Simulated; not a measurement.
Reactions of F₂H₄OSSi₂, SMILES `O[SiH2]S[SiH](F)F`.

Program: an electronic-structure code. Geometries: PBE0-D4/def2-TZVP. ΔE: electronic, gas phase. CCSD(T)/CBS is the MP2 limit (def2-TZVPP, def2-QZVPP) plus CCSD(T) − MP2 in def2-TZVPP, frozen cores. This one scheme is used for every species, atoms too. For atomizations the MP2-based limit and the directly extrapolated one differ by several kJ/mol either way, and by 10 to 25 for some Ge, Se and Sn compounds, so smaller differences from it don't rank the levels. DFT in def2-TZVPP. No spin–orbit coupling; open shells (•) take unrestricted orbitals. Spin–orbit coupling would lower the free atoms: a little for F, O, S, Si. Each species was taken in one conformer, which may not be the lowest.

| reaction | HF/CBS(def2) (kcal/mol) | r2SCAN-D4 (kcal/mol) | ωB97X-V (kcal/mol) | PBE0-D4 (kcal/mol) |
| --- | --- | --- | --- | --- |
| `O[SiH2]S[SiH](F)F` → `F[SiH](F)[S]`• + `O[SiH2]`• | 69.2 | 93.6 | 97.4 | 95.5 |
| `O[SiH2]S[SiH](F)F` + `OCS` → `O[SiH2]OCS` + `F[SiH](F)S` | -14.4 | -11.8 | -12.3 | -10.0 |
| `O[SiH2]S[SiH](F)F` + `CSC` → `CSC[SiH2]O` + `F[SiH](F)S` | 18.7 | 17.5 | 16.7 | 17.2 |
| `O[SiH2]S[SiH](F)F` + H₂ → `O[SiH2]S[SiH2]F` + H–F | 31.2 | 32.1 | 30.2 | 28.5 |
| `O[SiH2]S[SiH](F)F` + `[SiH3]CS` → `O[SiH2]SC[SiH3]` + `F[SiH](F)S` | 3.7 | 3.0 | 2.9 | 3.0 |
| `O[SiH2]S[SiH](F)F` → 2 F• + 4 H• + O• + S• + 2 Si• | 657.8 | 895.9 | 898.3 | 880.8 |
| `O[SiH2]S[SiH](F)F` + `C=C=N` → `C=C=N[SiH](F)F` + `O[SiH2]S` | -7.7 | -1.9 | -2.3 | -1.1 |
| `O[SiH2]S[SiH](F)F` + HCl → `F[SiH](F)S[SiH2]Cl` + H₂O | 2.5 | 0.5 | 0.6 | -0.8 |
| `O[SiH2]S[SiH](F)F` → `O[SiH]` + `F[SiH](F)S` | 58.9 | 66.0 | 63.4 | 64.5 |
| `O[SiH2]S[SiH](F)F` + H₂ → `F[SiH](F)S[SiH3]` + H₂O | 17.0 | 20.0 | 18.4 | 17.4 |

(1) Give the CCSD(T)/CBS values in the same order. (An estimate is asked.)

Largest T1 diagnostic: 0.016, for `O[SiH]`.

Answers

(1) The calculation gave: 98.7, -11.9, 16.7, 30.0, 2.7, 899.5, -2.3, 0.0, 62.0, 18.4 kcal/mol.

Wall times of runs on species here (2 to 13 atoms): CCSD(T)/def2-QZVPP single point (7 runs), 0.15 to 54 s each on 2 to 4 threads, plus one NVIDIA H100 GPU for one of the runs; r2SCAN-D4/def2-TZVPP single point (21 runs), 0.2 to 34 s each on 2 to 4 threads; MP2/def2-QZVPP single point (14 runs), 6.5 to 57 s each on 2 to 4 threads; PBE0-D4/def2-TZVP vibrational analysis (16 runs), 0.15 s to 3.4 min each on 2 to 4 threads. They ran on various AMD EPYC, Arm Neoverse and Intel Xeon processors (where recorded). Some hosts and some GPUs were shared with other jobs. The program was a development build.
